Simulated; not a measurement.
Species: Cs+. Configuration: [Kr] 4d9 5s2 5p6 5d1 (not the ground configuration). All-electron calculation, Dirac Kohn-Sham, LDA (Slater exchange, Perdew-Zunger correlation), spin-unpolarised, spherical densities, finite nucleus; open shells are shared between the two j in proportion to 2j + 1; Fermi nuclear charge, rms radius 4.8041 fm. Program: a radial shooting solver on a logarithmic mesh with Libxc functionals.

Spin-orbit splittings of the eigenvalues, e(l+1/2) - e(l-1/2), with zeta = 2 splitting/(2l+1) and mean radii in bohr:

shell  occ.  splitting (eV)  zeta (eV)  <r> j=l-1/2  <r> j=l+1/2
2p        6           351.8      234.5      0.09407      0.09996
3p        6           67.43      44.95       0.2889       0.3007
3d       10           14.34      5.736       0.2714       0.2751
4p        6           14.10      9.399       0.7158       0.7429
4d        9           2.383     0.9533       0.8172       0.8270
5p        6           1.960      1.306        1.902        1.988
5d        1          0.1347    0.05388        3.219        3.272

The run behind this took 0.18 s of wall time on one thread (processor not recorded).
